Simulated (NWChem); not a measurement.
|  | SMILES | formula | geometry optimised at |
|---|---|---|---|
| A | [Al]([Cl])([SH])[Cl] | AlHSCl2 | PBE0/def2-SVP |
| B | [F][ZrH]([F])[F] | ZrHF3 | PBE-D3(BJ)/def2-SVP |
| C | [In]([OH])([OH])[I] | InH2O2I | PBE0/def2-SVP |
| D | [GeH3][Mg][SeH] | MgGeH4Se | PBE0/def2-SVP |

### Question
Rank by dipole moment, lowest first, as NWChem gives it at LC-wPBE (HJS exchange hole, range parameter 0.4 per bohr)/def2-SVP; def2 core potentials past Kr. Flexible species stand in one conformer each, which need not be the lowest.

### Answer
B (0.24 D), D (0.73 D), A (1.22 D), C (1.50 D)
